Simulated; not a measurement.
`B[CH2][AlH][OH]` + H₂ → `[OH][AlH2]` + `BC`  (hydrogenolysis of the Al–C bond)

Computed with an electronic-structure code on PBE0-D4/def2-TZVP structures; ΔE is electronic, products minus reactants. CBS: MP2 limit from def2 TZ/QZ plus the TZ coupled-cluster correction, frozen cores. This one scheme is used for every species. DFT in def2-TZVPP. B3LYP here is the variant with VWN-RPA as its local correlation; programs differ in this. HSE06 is defined as in plane-wave codes. Each species was taken in one conformer, which may not be the lowest.

```tsv
level	ΔE (kcal/mol)	difference from CCSD(T)/CBS
BLYP-D4	5.6	0.3
B97M-V	2.2	-3.1
B3LYP-D4	4.5	-0.8
r2SCAN0-D4	5.5	0.2
HSE06	4.4	-0.9
CAM-B3LYP	2.1	-3.2
RPA@PBE/def2-TZVPP	4.2	-1.1
HF/def2-SVP	-4.9	-10.2
MP2/def2-SVP	4.3	-1.0
CCSD/def2-SVP	1.6	-3.7
HF/def2-TZVPP	-3.8	-9.1
SCS-MP2/def2-TZVPP	4.1	-1.2
MP2/def2-QZVPP	6.6	1.3
HF/CBS(def2)	-3.8	-9.1
MP2/CBS(def2)	6.8	1.5
CCSD/CBS(def2)	3.7	-1.6
CCSD(T)/CBS	5.3	0
```

Largest T1 diagnostic among the species: 0.013.

From r2SCAN to r2SCAN0 (25 % exact exchange), in def2-TZVPP and without D4, ΔE moves by −1.3 kcal/mol. Leaving LDA and LC-ωPBE aside and taking each functional with its dispersion term where it has one, the values, not all of them listed here, spread over 4.9 kcal/mol, from B97M-V to revPBE-D4. LDA lies +1.9 kcal/mol from PBE without D4. At CCSD(T), def2-SVP lies −2.4 kcal/mol from the extrapolated value and def2-TZVPP −0.5 kcal/mol.

CCSD(T)/CBS has its own doubt, a few kJ/mol and more with outer-core shells, so smaller differences from it don't rank the levels.

Wall-clock times of runs on species here (2 to 10 atoms): CCSD(T)/def2-SVP single point (4 runs), 0.1 to 2.9 s each; BLYP-D4/def2-TZVPP single point (4 runs), 0.1 to 2.5 s each; CCSD(T)/def2-TZVPP single point (4 runs), 0.1 to 66 s each; PBE0-D4/def2-TZVP vibrational analysis (4 runs), 0.15 s to 1.9 min each. They ran on 2 threads of Arm Neoverse V2 (where recorded). Some hosts were shared with other jobs. The program was a development build.
